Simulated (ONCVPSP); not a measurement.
## Cutoff test, La (Z = 57), ONCV

lanthanum, optimised norm-conserving Vanderbilt (ONCV), made with ONCVPSP 4.0.1 (PW91, scalar-relativistic). Core [Kr] 4d10, reference 5s2 5p6 5d1 6s2. Waves: 5s+6s: rc 2.35 bohr, ncon 4, nbas 7, qcut 5.1 1/bohr, 2 projectors; 5p: rc 1.75 bohr, ncon 3, nbas 6, qcut 3.9 1/bohr, 2 projectors, debl 3.1 Ha; 5d: rc 3.20 bohr, ncon 3, nbas 7, qcut 3.9 1/bohr, 3 projectors, debl 1 Ha; f scattering state at 0.29 Ha: rc 3.30 bohr, ncon 4, nbas 7, qcut 3 1/bohr, 3 projectors, debl 1.5 Ha. Local part: polynomial inside 1.75 bohr (lpopt 5, dvloc0 2 Ha). Core correction: Teter function, fcfact 5.5, rcfact 1.7.

In the f channel the program set the typed energies aside and used -0.162, 1.338, 2.838 Ha.

**Question.** For each optimised wave give the share of its norm inside rc, the residual kinetic energy above qcut (Ha) and the cutoffs (Ha) for errors of 10, 1, 0.1 and 0.01 mHa per electron.

**Answer.**

```tsv
wave	norm inside rc	residual KE	10 mHa	1 mHa	0.1 mHa	0.01 mHa
5s	0.929	5.2e-06	7.0	9.3	11.0	12.5
6s	0.058	5.6e-06	5.2	8.6	10.7	12.5
5p	0.512	7.3e-03	6.4	30.5	51.1	99.3
p projector 2	0.090	2.2e-02	9.3	22.0	40.7	58.0
5d	0.639	4.1e-06	3.9	5.2	6.4	7.4
d projector 2	0.178	3.5e-05	4.7	6.1	7.2	10.0
d projector 3	0.212	4.5e-04	5.5	7.0	9.2	13.7
f projector 1	0.985	3.5e-01	17.2	20.6	29.8	48.4
f projector 2	0.238	9.1e-01	21.9	25.8	33.0	47.9
f projector 3	0.259	1.8e+00	20.2	29.0	32.2	35.6
```

The occupied waves need 30 Ha and 51 Ha for 1 and 0.1 mHa. Note: no bound ghost flagged; GHOST(+) flagged for s at 115.0 eV. Its largest configuration-test error is +1771 meV.

Cost: the ONCVPSP run behind this took 8.2 s (wall time) on one thread (processor not recorded).
